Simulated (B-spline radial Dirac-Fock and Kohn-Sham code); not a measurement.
**Relativistic shifts of the levels of Ra⁸²⁺**

System: Ra⁸²⁺ in the configuration 1s2 2s2 2p2.

Both columns are ΔSCF binding energies of the configuration average from a radial finite-basis atomic code: non-relativistic Hartree-Fock with a point nucleus, and Dirac-Fock with a finite nucleus and the Coulomb interaction alone, averaged over the two j levels with weights 2j+1.

```
shell  Hartree-Fock (eV)  Dirac-Fock (eV)  shift (eV)  shift (%)
   1s           101838.2         114942.1   +13103.91     +12.87
   2s            24352.7          28325.8    +3973.16     +16.32
   2p            24132.2          25760.3    +1628.12      +6.75
```

Relativity binds 1s, 2s, 2p more strongly, among those listed most of all 2s in relative terms.

Values without a named source are computed, but for edge energies of neutral atoms, which are taken from tables.
